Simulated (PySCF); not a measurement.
GeHMe3, C₃H₁₀Ge.
SMILES: `[H][Ge]([CH3])([CH3])[CH3]`

Level of theory: TDDFT PBE0/def2-SVPD, vertical, gas phase, core orbitals frozen in the response (PySCF 2.14.0, density-fitted response routines). Isolated species at its PBE0-D3(BJ)/def2-SVP geometry, gas phase. Relativistic effects, spin–orbit coupling among them, are left out although an element past zinc is present.

Computed states:

| state | E (eV) | f |
| --- | --- | --- |
| S1 | 7.75 | 0.052 |
| S2 | 7.75 | 0.053 |
| S3 | 8.02 | 0.0034 |
| S4 | 8.38 | 0.0002 |
| S5 | 8.40 | 0.034 |
| S6 | 8.41 | 0.033 |
| S7 | 8.41 | 0.039 |
| S8 | 8.56 | 0.088 |
| S9 | 8.56 | 0.086 |
| S10 | 8.80 | 0.079 |
| S11 | 8.80 | 0.079 |
| S12 | 8.97 | 0.307 |
| S13 | 9.49 | 0.051 |
| S14 | 9.49 | 0.038 |

Broadening: Gaussians 0.25 eV wide at half height, area fixed by f = 4.319×10⁻⁹ ∫ε dν̃. The width is an assumption, not a result. The curve ends short of the highest state used, and states not computed would add to its high-energy end.

(1) What does the envelope look like, and where are its maxima?

(2) Does any computed singlet lie in the visible range?

(3) Coming from long wavelengths, where does ε first pass 100 L mol⁻¹ cm⁻¹?

## Answers

(1) 
λ (nm), ε (L mol⁻¹ cm⁻¹) and a bar:
```
    139.4      36431 ##############################
    140.7      28354 #######################
    141.9      21974 ##################
    143.2      20508 #################
    144.4      23280 ###################
    145.7      24208 ####################
    146.9      20749 #################
    148.1      14723 ############
    149.4       7796 ######
    150.6       3233 ###
    151.9        989 #
    153.1        502 
    154.4        738 #
    155.6       1708 #
    156.9       4258 ###
    158.1       7838 ######
    159.4      10895 #########
    160.6      10799 #########
    161.9       7701 ######
    163.1       4215 ###
    164.4       1624 #
    165.6        517 
    166.9        114 
    168.1         22
```

Maxima: 160 nm (7.75 eV), ε about 11000, made up of S1 (50%) and S2 (50%); 145 nm (8.53 eV), ε about 24000, made up of S8 (37%) and S9 (36%) (ε in L mol⁻¹ cm⁻¹; maxima over ε = 5, shares over 10%). At its high-energy end, 8.89 eV, the curve is still rising (ε about 36000, from S10, S11 and S12).

(2) No computed singlet lies in the visible range (380 to 750 nm); the lowest, at 160 nm, stands 4.49 eV above its violet end (3.26 eV).

(3) At about 167 nm (7.42 eV), 0.33 eV below S1.

Without π bonds the low states are Rydberg-like; a valence basis with one diffuse set may place them up to an eV too high.

Cost: the TDDFT PBE0/def2-SVPD run behind this (14 atoms in its input) needed 39 s of wall time on one thread of Arm Neoverse V1, with a peak memory of 0.84 GiB. The host was shared, so the time is rough.
